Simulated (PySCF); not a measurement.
The multiplicity was assumed; other spin states weren't computed.

Excitations are Tamm–Dancoff values on a coarser integration grid. The basis has no diffuse functions, so Rydberg states are missing or too high.

Z-matrix (Å, degrees):
```
Sc
O 1 1.9024
Sc 2 1.9024 1 116.52
O 3 1.9024 2 105.73 1 55.92
Sc 4 1.9024 3 116.52 2 -55.92
O 5 1.9024 4 105.73 3 -55.92
O 1 1.9024 2 105.73 3 -55.92
O 1 1.9024 2 105.73 3 55.92
Sc 8 1.9024 1 116.52 2 -55.92
O 9 1.9024 8 105.73 1 55.92
```
Charge 0, spin multiplicity 1.

Task: What dipole moment, HOMO–LUMO gap and S1 excitation (TDA) does ωB97X-D3(BJ)/def2-SVP // B3LYP-D3(BJ)/def2-SVP (PySCF 2.14.0) give?

Result: 
```yaml
dipole_moment: 0.00 D
HOMO–LUMO gap: 9.39 eV
S1 excitation (TDA): 4.73 eV
```
